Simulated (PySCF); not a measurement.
# Variants of one PySCF input: NaAs

Base input, run as `OMP_NUM_THREADS=1 python input.py` with PySCF 2.14:

```python
from pyscf import gto, scf, mp

mol = gto.M(
    atom='Na 0 0 0; As 0 0 2.888',
    basis='6-31g*',
    charge=0,
    spin=2,
    verbose=4,
)
mf = scf.UHF(mol)
mf.kernel()
mp.MP2(mf, frozen=10).kernel()
mf.dip_moment()
print('orbital energies (hartree):', [e[max(0, n-3):n+3].round(4) for e, n in zip(mf.mo_energy, mol.nelec)])
```

Base result: E(SCF) = -2395.751836 Eh, 13 cycles, E(MP2) − E(SCF) = -0.22813 Eh, ⟨S²⟩ = 2.193, μz(SCF) = -6.82 D. The bond length is a typed value, not an optimised one. No search for the lowest solution was made.

It ran on Arm Neoverse V2 (1 thread, shared host) in 1.2 s, peak memory 0.12 GiB.

Each row names what differs from the base; energies in brackets are changes from the base.

| change | result | wall time (s) |
| --- | --- | --- |
| electric field along z (a.u.): none → 0.05 [may be another electronic state] | E(SCF) = -2395.979977 Eh (-6.2080 eV), E(MP2) − E(SCF) = -0.20074 Eh, ⟨S²⟩ = 2.024, μz(SCF) = 35.44 D | 1.2 |
| step after the SCF: mp2 → tda; number of roots: default → 8 | E(SCF) = -2395.751836 Eh (+0.0000 eV), 13 cycles, ⟨S²⟩ = 2.193, μz(SCF) = -6.82 D, first excitations without spin–orbit coupling 1.03, 1.03, 1.33, 3.08, 3.08 eV | 2.6 |
| geometry: bond 2.888 → bond 8.664 [spin-contaminated] | E(SCF) = -2395.743699 Eh (+0.2214 eV), 15 cycles, E(MP2) − E(SCF) = -0.20898 Eh, ⟨S²⟩ = 3.001, μz(SCF) = 0.00 D | 1.1 |
| length unit: angstrom → bohr [unsound on purpose] | E(SCF) = -2395.339505 Eh (+11.2201 eV), 11 cycles, E(MP2) − E(SCF) = -0.23997 Eh, ⟨S²⟩ = 2.008, μz(SCF) = -4.52 D | 1.1 |
| geometry: bond 2.888 → bond 2.31 | E(SCF) = -2395.727288 Eh (+0.6680 eV), 11 cycles, E(MP2) − E(SCF) = -0.23147 Eh, ⟨S²⟩ = 2.024, μz(SCF) = -7.07 D | 1.1 |
| charge: 0 → 1; spin (2S): 2 → 3 [another spin of the ion may lie lower] [a high spin state] | E(SCF) = -2395.567062 Eh (+5.0280 eV), 10 cycles, E(MP2) − E(SCF) = -0.21017 Eh, ⟨S²⟩ = 3.751 | 1.1 |
| geometry: bond 2.888 → bond 2.686 | E(SCF) = -2395.750983 Eh (+0.0232 eV), 12 cycles, E(MP2) − E(SCF) = -0.22985 Eh, ⟨S²⟩ = 2.067, μz(SCF) = -7.59 D | 1.1 |
| convergence threshold: default → 1e-13 | E(SCF) = -2395.751836 Eh (+0.0000 eV), 38 cycles, E(MP2) − E(SCF) = -0.22813 Eh, ⟨S²⟩ = 2.193, μz(SCF) = -6.82 D | 1.4 |
| geometry: bond 2.888 → bond 3.09 [spin-contaminated] | E(SCF) = -2395.750410 Eh (+0.0388 eV), E(MP2) − E(SCF) = -0.22382 Eh, ⟨S²⟩ = 2.436, μz(SCF) = -4.73 D | 1.1 |
| basis set: 6-31g* → def2-svp | E(SCF) = -2395.717509 Eh (+0.9341 eV), 14 cycles, E(MP2) − E(SCF) = -0.19656 Eh, ⟨S²⟩ = 2.205, μz(SCF) = -6.64 D | 0.91 |
| spin (2S): 2 → 6 [a high spin state] | E(SCF) = -2395.297172 Eh (+12.3720 eV), 10 cycles, E(MP2) − E(SCF) = -0.17088 Eh, ⟨S²⟩ = 12.002, μz(SCF) = 11.02 D | 1.1 |
| level shift (hartree): none → 1 | not converged: SCF after 50 cycles | 1.6 |
| step after the SCF: mp2 → optimize | E(SCF) = -2395.751836 Eh (+0.0000 eV), 13 cycles, ⟨S²⟩ = 2.193, all at the start geometry; optimised bond 2.822 Å with E = -2395.751993 Eh after 6 steps | 16 |
| electric field along z (a.u.): none → 0.001 [spin-contaminated] | E(SCF) = -2395.749453 Eh (+0.0648 eV), 15 cycles, E(MP2) − E(SCF) = -0.22671 Eh, ⟨S²⟩ = 2.313, μz(SCF) = -5.21 D | 1.1 |
| spin (2S): 2 → 0 [spin-contaminated] | E(SCF) = -2395.733413 Eh (+0.5013 eV), 15 cycles, E(MP2) − E(SCF) = -0.22667 Eh, ⟨S²⟩ = 1.017, μz(SCF) = -8.71 D | 1.1 |
| step after the SCF: mp2 → tda; number of roots: default → 6 | E(SCF) = -2395.751836 Eh (+0.0000 eV), 13 cycles, ⟨S²⟩ = 2.193, μz(SCF) = -6.82 D, first excitations without spin–orbit coupling 1.03, 1.03, 1.33, 3.08, 3.08 eV | 2.5 |
| density fitting: none → weigend [this fitting set is unfit for the basis or for exact exchange; a fit set errs by some meV] | E(SCF) = -2372.952505 Eh, 14 cycles, E(MP2) − E(SCF) = -0.27839 Eh, ⟨S²⟩ = 2.164, μz(SCF) = -7.22 D | 0.72 |
| basis set: 6-31g* → sto-3g | E(SCF) = -2369.057278 Eh, 9 cycles, E(MP2) − E(SCF) = -0.04462 Eh, ⟨S²⟩ = 2.020, μz(SCF) = -10.56 D | 0.73 |
| functional: none (Hartree–Fock) → m06; SCF type: UHF → UKS; step after the SCF: mp2 → analyze | E(SCF) = -2397.770498 Eh, 11 cycles, ⟨S²⟩ = 2.013, μz(SCF) = -7.93 D | 5.5 |
| cycle limit: 50 → 1 [unsound on purpose] | not converged: SCF after 1 cycles | 1.1 |

Problem. Order these changes by how far they move the SCF energy from the base, largest first: (1) electric field along z (a.u.): none → 0.001; (2) electric field along z (a.u.): none → 0.05; (3) geometry: bond 2.888 → bond 2.31; (4) geometry: bond 2.888 → bond 8.664.

Solution. (2) -6.2080 eV, (3) +0.6680 eV, (4) +0.2214 eV, (1) +0.0648 eV.
